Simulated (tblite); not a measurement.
Start geometry of `FC(F)(F)c1[c]coc1Cl` [radical] from a force field or distance geometry (Å):
```
atom  x, y, z in Å
F1    -2.029   -1.583    0.214
C2    -1.641   -0.285    0.068
F3    -2.154    0.389    1.129
F4    -2.233    0.191   -1.054
C5    -0.174   -0.167    0.027
C6     0.776   -1.218    0.088
C7     2.019   -0.627   -0.009
O8     1.898    0.718   -0.126
C9     0.563    0.994   -0.115
Cl10  -0.048    2.603   -0.247
H11    3.028   -1.012   -0.002
```

Q: What comes out of this run: GFN2-xTB geometry optimisation, gas phase in tblite 0.8.0?

A: 
```
atom  x, y, z in Å
F1    -2.0451   -1.5743    0.2095
C2    -1.6557   -0.3049    0.0785
F3    -2.1854    0.3747    1.1102
F4    -2.2524    0.1743   -1.0264
C5    -0.1744   -0.1746    0.0190
C6     0.8070   -1.1831    0.0840
C7     2.0243   -0.6133   -0.0080
O8     1.8685    0.7313   -0.1301
C9     0.5562    0.9869   -0.1127
Cl10   0.0433    2.5907   -0.2474
H11    3.0193   -1.0050   -0.0025
```

The energy falls by 0.122 eV over 24 L-BFGS steps, the largest force on an atom goes from 1.93 to 0.009 eV/Å, and the atoms move by 0.038 Å rms after alignment. The bond that changes most is C9–Cl10 (ends: carbon bonded to C, Cl and O; chlorine bonded to C), which shortens by 0.037 Å. Bonds longer at the end by more than 0.005 Å: 1 of 11; shorter: 8. Among the angles that change most is O8–C9–Cl10, from 122.3° to 118.6°. Rotational constants go from 1593, 1066, 721.9 to 1651, 1044, 719.2 MHz. The orientation of the end geometry is arbitrary; only internal coordinates are fixed.

Hardware: an Arm Neoverse V1 with one thread, shared host with 32 logical CPUs at a one-minute load of 8.0. Cost: 0.16 s wall.

Its GFN2-xTB frequencies are all real (lowest 17 cm⁻¹). 2 starts were optimised and ended at 0.00 and 0.34 kcal/mol (GFN2-xTB); the lowest of these is shown.

The numbers are calculated, not measured.
